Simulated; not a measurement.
Compare A (`C=C[C](=C)[AlH2]`) with its isomer B (`C[C]1=C[CH2][AlH]1`).

Isolated molecules relaxed with PBE0-D4/def2-TZVP; ΔE leaves out vibrations. CCSD(T)/CBS is the MP2 limit (def2-TZVPP, def2-QZVPP) plus CCSD(T) − MP2 in def2-TZVPP, frozen cores. DFT in def2-TZVPP. B3LYP here is the variant with VWN-RPA as its local correlation; programs differ in this. Each species was taken in one conformer, which may not be the lowest.

Task: Which is lower in electronic energy at CCSD(T)/CBS, and by how much? (Estimate.)

Result: the program gave: B, by 8.3 kcal/mol.

Task: Give E(B) − E(A) in kcal/mol with ωB97M-V, B3LYP-D4, MP2/def2-TZVPP, HF/def2-TZVPP, B3LYP, PBE0-D4, CCSD(T)/def2-TZVPP. (Best estimate.)

Result: the program gave: ωB97M-V -10.5, B3LYP-D4 -5.4, MP2/def2-TZVPP -11.0, HF/def2-TZVPP -3.0, B3LYP -6.1, PBE0-D4 -12.4, CCSD(T)/def2-TZVPP -8.0. None reverses the order clearly.

Largest T1 diagnostic: 0.012.

From PBE to PBE0 (25 % exact exchange), in def2-TZVPP and without D4, E(B) − E(A) moves by −1.7 kcal/mol. In def2-TZVPP, CCSD(T) changes the Hartree–Fock value by −5.0 kcal/mol (the triples alone add +0.1 kcal/mol) and MP2 changes it by −8.1 kcal/mol.

Wall-clock times of runs on species here (12 atoms): PBE0-D4/def2-TZVPP single point (2 runs), 2.4 to 2.9 s each; CCSD(T)/def2-TZVPP single point (2 runs), 75 s to 2 min each. They ran on 4 threads of Arm Neoverse V1 or Intel Xeon Platinum 8375C. The hosts were shared with other jobs. The program was a development build.
